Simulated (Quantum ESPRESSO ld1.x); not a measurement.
Question: These are the eigenvalues of the occupied orbitals of an atom or ion with whole-number occupations (hartree). Method: scalar-relativistic Kohn-Sham, LDA (Slater exchange, VWN5 correlation), spin-polarised, spherical densities, point nucleus; computed with ld1.x of Quantum ESPRESSO 7.5.

| orbital | eigenvalue |
|---|---|
| 1s up | -4252.14 |
| 1s down | -4252.13 |
| 2s up | -873.460 |
| 2s down | -873.296 |
| 2p up | -744.928 |
| 2p down | -744.783 |
| 3s up | -291.467 |
| 3s down | -291.352 |
| 3p up | -255.451 |
| 3p down | -255.327 |
| 3d up | -224.700 |
| 3d down | -224.546 |
| 4s up | -135.054 |
| 4s down | -134.657 |
| 4p up | -121.849 |
| 4p down | -121.458 |
| 4d up | -109.661 |

Which element is it, and in what charge state? The configuration may be excited. Open shells, if any, are filled with parallel spins first.

Answer: Z = 91, protactinium, charge +52: Pa52+ in [Kr] 4d3. The list shows which subshells hold electrons but not how many an open one holds; the 1s level, -4252.1 hartree, gives Z - s = 92.2 by -(Z - s)^2/2, which with screening and relativity narrows Z to a few neighbours, and the depths of the outer levels then fix element, charge and occupations together.

Timing: the run behind this took 0.75 s of wall time on one thread (processor not recorded).
